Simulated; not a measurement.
Relaxation of a periodic cell of 17 atoms, Si16P (host Si, host structure diamond, interstitial P), to a largest force component of 0.03 eV/Å in at most 60 steps.

Theory: DFT PBE, scalar-relativistic, plane waves, PAW. Settings: PAW set soft_1, cutoff 420 eV, k mesh 2x2x2, gaussian smearing 0.02 eV, spin collinear.

```xyz
17
Lattice="0.0000 5.4300 5.4300 5.4300 0.0000 5.4300 5.4300 5.4300 0.0000" Properties=species:S:1:pos:R:3
Si 0.000 0.000 0.000
Si 1.357 1.357 1.357
Si 2.715 2.715 0.000
Si 4.072 4.072 1.357
Si 2.715 0.000 2.715
Si 4.072 1.357 4.072
Si 5.430 2.715 2.715
Si 6.787 4.072 4.072
Si 0.000 2.715 2.715
Si 1.357 4.072 4.072
Si 2.715 5.430 2.715
Si 4.072 6.787 4.072
Si 2.715 2.715 5.430
Si 4.072 4.072 6.787
Si 5.430 5.430 5.430
Si 6.787 6.787 6.787
P 8.102 8.161 8.096
```

Problem. Where does it end, and by what steps?

Solution. It converged. The force dipped under the threshold on the way, but the program's further checks kept it going. Limits of this set-up: coarse k mesh, a small cell, in which the defect meets its images. After 5 steps the energy has fallen by 0.119 eV; Si13 moved furthest, 0.05 Å.

| step | energy less start (eV) | largest force component (eV/Å) | accepted |
| --- | --- | --- | --- |
| 0 | 0.0000 | 0.741 | yes |
| 1 | -0.1083 | 0.197 | yes |
| 2 | -0.1179 | 0.058 | yes |
| 3 | -0.1171 | 0.056 | no |
| 4 | -0.1184 | 0.022 | yes |
| 5 | -0.1187 | 0.006 | yes |

```xyz
17
Lattice="0.0000 5.4300 5.4300 5.4300 0.0000 5.4300 5.4300 5.4300 0.0000" Properties=species:S:1:pos:R:3
Si 0.001 -0.002 0.000
Si 1.349 1.347 1.349
Si 2.716 2.713 0.034
Si 4.082 4.080 1.349
Si 2.717 0.045 2.716
Si 4.083 1.346 4.082
Si 5.384 2.712 2.716
Si 6.771 4.088 4.086
Si 0.035 2.713 2.716
Si 1.349 4.080 4.082
Si 2.716 5.395 2.715
Si 4.081 6.778 4.081
Si 2.716 2.712 5.384
Si 4.087 4.088 6.771
Si 5.424 5.432 5.423
Si 6.769 6.770 6.769
P 8.123 8.164 8.122
```

Whether the end is a true minimum wasn't checked by a vibrational analysis.

The run took 51 s on 2 threads of Arm Neoverse V2 (shared host), peak memory 0.68 GiB.
